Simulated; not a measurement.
TiCp2(CO3) (C11H10O3Ti). Total charge 0; triplet. Geometry r2SCAN-D4/def2-SVP, that of the neutral singlet; atoms count from 1.

```xyz
25

Ti   -0.146    0.228   -0.050
C     2.054   -0.532    0.572
C     1.721    0.565    1.404
C     1.609    1.721    0.582
C     1.842    1.333   -0.755
C     2.097   -0.068   -0.769
H     2.217   -1.559    0.900
H     1.565    0.532    2.484
H     1.313    2.713    0.921
H     1.759    1.976   -1.630
H     2.303   -0.673   -1.654
C    -0.337   -2.121   -0.405
C    -1.315   -1.501   -1.221
C    -2.258   -0.866   -0.373
C    -1.862   -1.083    0.967
C    -0.668   -1.852    0.955
H     0.524   -2.689   -0.757
H    -1.318   -1.463   -2.311
H    -3.092   -0.245   -0.700
H    -2.350   -0.664    1.848
H    -0.111   -2.183    1.831
O    -1.151    1.679    0.737
C    -1.437    2.184   -0.477
O    -2.092    3.171   -0.693
O    -0.869    1.397   -1.409
```

Single mean-field runs in def2-TZVP are fitted with def2-universal-jkfit. At PBE0-D4/def2-TZVP a singlet of charge 0 lies 1.93 eV below the triplet at the same geometry.

Question: Estimate the Mulliken populations from the PBE0/def2-TZVP orbitals of the program.

Answer: 
```tsv
atom	charge (e)	spin (α − β)	d electrons
Ti1	0.48	1.01	2.69
C2	-0.17	0.19	–
C3	-0.14	-0.04	–
C4	-0.09	0.18	–
C5	-0.08	0.07	–
C6	-0.17	0.00	–
H7	0.15	-0.01	–
H8	0.14	0.00	–
H9	0.17	-0.01	–
H10	0.17	0.00	–
H11	0.14	0.00	–
C12	-0.16	0.13	–
C13	-0.10	-0.05	–
C14	-0.11	0.26	–
C15	-0.08	-0.02	–
C16	-0.17	0.08	–
H17	0.15	0.00	–
H18	0.15	0.00	–
H19	0.18	-0.01	–
H20	0.16	0.00	–
H21	0.15	0.00	–
O22	-0.43	0.06	–
C23	0.41	-0.03	–
O24	-0.31	0.15	–
O25	-0.43	0.06	–
```
Mulliken values depend strongly on the basis.

Question: Where does the spin sit?

Answer: Summed by element: Ti 1.01, C 0.75, H -0.03, O 0.27, of 2 unpaired in all. Largest on single atoms: Ti1 1.01, C14 0.26, C2 0.19.

Question: And the Mayer bond orders between heavy atoms (over 0.3)?

Answer: Ti1–O22 0.79 (1.93 Å); Ti1–O25 0.79 (1.93 Å); C2–C3 1.26 (1.42 Å); C2–C6 1.18 (1.42 Å); C3–C4 1.32 (1.42 Å); C4–C5 1.25 (1.41 Å); C5–C6 1.38 (1.42 Å); C12–C13 1.36 (1.42 Å); C12–C16 1.14 (1.42 Å); C13–C14 1.26 (1.42 Å); C14–C15 1.26 (1.41 Å); C15–C16 1.39 (1.42 Å); O22–C23 1.13 (1.35 Å); C23–O24 1.99 (1.20 Å); C23–O25 1.14 (1.35 Å).
